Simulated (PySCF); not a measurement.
The aim was a calculation of C3H6BF3 (SMILES CB(C)C(F)(F)F), singlet, geometry from GFN2-xTB with CAMB3LYP/6-31G (PySCF).

The PySCF input:
```python
from pyscf import gto, scf, dft

mol = gto.Mole()
mol.atom = '''
    B     0.351517    0.775754    0.481912
    C    -0.223676   -0.525853   -0.306468
    F    -1.569313   -0.644791   -0.196928
    F     0.272540   -1.715195    0.104829
    F     0.029483   -0.475704   -1.637124
    C     1.411637    0.526285    1.594915
    H     1.052689   -0.204088    2.320682
    H     1.722352    1.417667    2.131578
    H     2.302448    0.067237    1.162687
    C    -0.226265    2.148760    0.024933
    H    -1.307883    2.167852    0.168151
    H    -0.085805    2.289766   -1.047505
    H     0.194054    3.008856    0.537564
'''
mol.basis = '6-31g'
mol.charge = 0
mol.spin = 0
mol.verbose = 3
mol.build()

mf = dft.RKS(mol)
mf.xc = 'camb3lyp'
mf.omega = 0
mf.kernel()
```

Output, abridged:

```
converged SCF energy = -461.704491578944
```

Question: Why isn't this the intended calculation, and what should change?

Answer: mf.omega = 0 was set on a range-separated functional. The run ends without an error, but with the wrong result: -461.70449 Eh against -442.06081 Eh for the correct input (-19.64 Eh). Mend: drop the line.
```diff
 mf.xc = 'camb3lyp'
-mf.omega = 0
 mf.kernel()
```
